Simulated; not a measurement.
Input:

Input:
```yaml
crystal:
  periodic: [false, false, false]
  atoms:
    - {symbol: O, position_ang: [-0.00000000, -0.00000000, -1.13481261]}
    - {symbol: C, position_ang: [0.00000000, 0.00000000, 0.04054995]}
    - {symbol: N, position_ang: [0.00000000, 0.00000000, 1.26217160]}
basis:
  gaussian:
    orbitals: def2-TZVPD
hamiltonian:
  xc: {name: PBE0}
total_charge: 1
magnetization: {spin_polarized: true, initial_magnetization: 2}
```

Question: What final total energy does it print?

Answer: -167.44308 Eh (PBE0/def2-TZVPD). The basis has 114 functions.
